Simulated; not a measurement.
`F[Si]1([SiH3])CC1`. The species carries charge 0 and has multiplicity 1. Geometry: relaxed with PBE0-D4/def2-TZVP.

```xyz
12

F     0.424    1.879   -1.254
Si    0.129    0.567   -0.379
Si    1.994   -0.792   -0.148
C    -1.587   -0.080   -0.397
C    -1.185    0.692    0.896
H     2.473   -1.272   -1.470
H     1.569   -1.955    0.677
H     3.098   -0.073    0.539
H    -2.323    0.416   -1.025
H    -1.783   -1.142   -0.289
H    -1.129    0.112    1.811
H    -1.681    1.648    1.039
```

Task: What is the dipole moment at r2SCAN/def2-TZVPP? (Best estimate.)

Result: Computed: 1.23 D, with components (-0.23, -1.00, 0.67) D in this frame, pointing from negative to positive charge.

Task: And with PBE, B3LYP, ωB97M-V? (An estimate is asked.)

Result: Computed: PBE 1.21 D, B3LYP 1.25 D, ωB97M-V 1.23 D.

Task: Give the Mulliken charges with r2SCAN, B3LYP, PBE in def2-TZVPP. (Best estimate.)

Result: The calculation gave: 
```tsv
atom	r2SCAN	B3LYP	PBE
F1	-0.33	-0.33	-0.28
Si2	0.51	0.52	0.44
Si3	0.14	0.12	0.05
C4	-0.23	-0.27	-0.23
C5	-0.23	-0.27	-0.23
H6	-0.05	-0.05	-0.03
H7	-0.06	-0.05	-0.04
H8	-0.05	-0.05	-0.03
H9	0.07	0.09	0.09
H10	0.07	0.09	0.09
H11	0.07	0.09	0.09
H12	0.07	0.09	0.09
```

B3LYP here is the variant with VWN-RPA as its local correlation; programs differ in this.

Wall times of runs on this molecule (12 atoms): PBE0-D4/def2-TZVPP single point, 4.1 s; B97M-V/def2-TZVPP single point, 13 s; wB97M-V/def2-TZVPP single point, 16 s; PBE0-D4/def2-TZVP relaxation, 42 s; PBE0-D4/def2-TZVP vibrational analysis, 3.7 min. They ran on 4 threads of Arm Neoverse V1. The hosts were shared, so the times are rough. The program was a development build.
